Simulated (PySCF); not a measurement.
# Run times: nickel in aug-cc-pVDZ-DK

Measured wall times of calculations with PySCF 2.14 in aug-cc-pVDZ-DK (7s6p4d2f, 59 functions), with scalar relativity by spin-free X2C-1e, run from one Python driver. Hardware: 1 thread of Neoverse-V1 on a shared host, 1.3 GiB allowed. The two-electron integrals over 59 functions were computed once and kept in memory (0.86 CPU seconds with the set-up); the times below exclude them.

Launch command (the driver calls PySCF for each step listed in the task file):

```bash
OMP_NUM_THREADS=1 python atomrun2.py TASK.json OUT
```

```json
{"species": "Ni [Ar] 3d8 4s2", "step": "CCSD(T) (10 electrons, 46 virtual orbitals)", "iterations": "18", "wall time (s)": "6.4"}
{"species": "Ni⁺ [Ar] 3d9", "step": "CCSD(T) (9 electrons, 46 virtual orbitals)", "iterations": "25", "wall time (s)": "6.7"}
{"species": "Ni²⁺ [Ar] 3d8", "step": "CCSD(T) (8 electrons, 47 virtual orbitals)", "iterations": "13", "wall time (s)": "4.1"}
{"species": "Ni³⁺ [Ar] 3d7", "step": "CCSD(T) (7 electrons, 48 virtual orbitals)", "iterations": "11", "wall time (s)": "3.2"}
{"species": "Ni⁻ [Ar] 3d9 4s2", "step": "CCSD(T) (11 electrons, 45 virtual orbitals)", "iterations": "25", "wall time (s)": "9.1"}
{"species": "Ni [Ar] 3d8 4s1 5s1", "step": "CCSD(T) (10 electrons, 47 virtual orbitals)", "iterations": "17", "wall time (s)": "6.2"}
{"species": "Ni [Ar] 3d7 4s2 5s1", "step": "CCSD(T) (10 electrons, 47 virtual orbitals)", "iterations": "17", "wall time (s)": "6.5"}
```

Peak memory of the process: 0.44 GiB. Times on a shared host vary from run to run.
